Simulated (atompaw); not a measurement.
Building the PAW (atompaw) potential for Am (Z = 95) (PBEsol, scalar-relativistic).

Input for atompaw 4.2.0.5:

```
Am 95
GGA-PBESOL scalarrelativistic loggrid 2001 logderivrange -6 5 276
7 7 6 5 0 0
7 1 0
6 2 1
5 3 6
0 0 0
c
c
c
c
c
v
v
c
c
c
c
v
v
c
c
c
v
c
c
2
3.00 2.75 2.80 2.15
n
n
y
0.2
n
custom polynom gramschmidtortho sinc
3 0 troulliermartins
1.90
2.00
3.00
3.00
3.00
3.00
PWSCFOUT
UPFDX 0.0125d0 UPFXMIN -7.d0 UPFZMESH 95.d0
END
```

Command:

```bash
atompaw < Am.input > Am.log
```

The program printed (summary file):

```
[... start of the log left out ...]
   Valence                  :    -1041.89956493400155

 PAW parameters:
       lmax =            2
         rc =    3.0057298732637454
        irc =         1529
   rc_shape =    2.7651386493280934
    rc_vloc =    2.8038563336152569
    rc_core =    2.1528674834799109
   Vloc: Norm-conserving Troullier-Martins with l= 3;e=   0.0000E+00
   Projector type: polynomial pseudization + Gram-Schmidt ortho.
   Sinc^2 compensation charge shape zeroed at   2.7651E+00

 Number of basis functions     6
 No.   n  nodes  l      Energy         Cp coeff         Occ
  1    6    5    0   -0.3975439E+01  0.1000000E+01  0.2000000E+01
  2    7    6    0   -0.3294068E+00 -0.8880703E+00  0.2000000E+01
  3    6    4    1   -0.1863830E+01  0.1000000E+01  0.6000000E+01
  4    7    5    1   -0.8013238E-01  0.1197389E+01  0.0000000E+00
  5    6    3    2   -0.1561796E+00  0.1000000E+01  0.1000000E+01
  6  999    4    2    0.2000000E+00  0.3268703E-02  0.0000000E+00

 Eigenvalues of overlap operator (in the basis of projectors):
    1       -5.53766349E-01
    2        6.38865179E-01
    3        2.28764762E+00
    4        3.22677272E+00
    5        9.27435057E+00
    6        1.03691055E+07

The overlap operator has at least one negative eigenvalue!
It might be not positive definite...
Program is stopping.
This probably means that your projectors are too similar
or that your PAW basis is incomplete.
Advice: try to change your input parameters (f.i. : reference energies).
```

The run stopped because the overlap operator built from these waves and projectors is not positive definite.

The run took about 9.5 s on one core of a shared server CPU.
